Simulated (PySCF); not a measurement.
How methods differ on the excitation energy of At

At [Xe] 4f14 5d10 6s2 6p5 (2P) → At [Xe] 4f14 5d10 6s1 6p5 7s1 (4P), as a difference of total energies. Computed with PySCF 2.14 in aug-cc-pwCVTZ-DK3 with one added diffuse shell each of s, d, f type (12s10p9d6f1g, 138 functions), with scalar relativity by spin-free X2C-1e. Correlated levels: valence: [Xe] 4f14 5d10 frozen; valence and next inner shell: [Kr] 4d10 4f14 frozen. The calculations carry no spin-orbit coupling.

```json
{"method": "UHF", "excitation energy (cm⁻¹)": "159370"}
{"method": "LDA", "excitation energy (cm⁻¹)": "157680"}
{"method": "PBE", "excitation energy (cm⁻¹)": "155400"}
{"method": "PBE0", "excitation energy (cm⁻¹)": "158340"}
{"method": "r2SCAN", "excitation energy (cm⁻¹)": "158520"}
{"method": "MP2 (valence)", "excitation energy (cm⁻¹)": "160410"}
{"method": "SCS-MP2 (valence)", "excitation energy (cm⁻¹)": "161210"}
{"method": "MP2 (valence and next inner shell)", "excitation energy (cm⁻¹)": "160740"}
{"method": "SCS-MP2 (valence and next inner shell)", "excitation energy (cm⁻¹)": "161000"}
```

A first-order spin-orbit estimate (lowest level to lowest level, LS coupling) adds -0.149 eV.

The upper state lies above the first ionisation limit, where it may autoionise and the basis confines it. A Rydberg-like electron needs more diffuse functions than a valence basis has.

The promoted electron is Rydberg-like, and one or two diffuse shells describe it only roughly, which tends to raise the upper state.
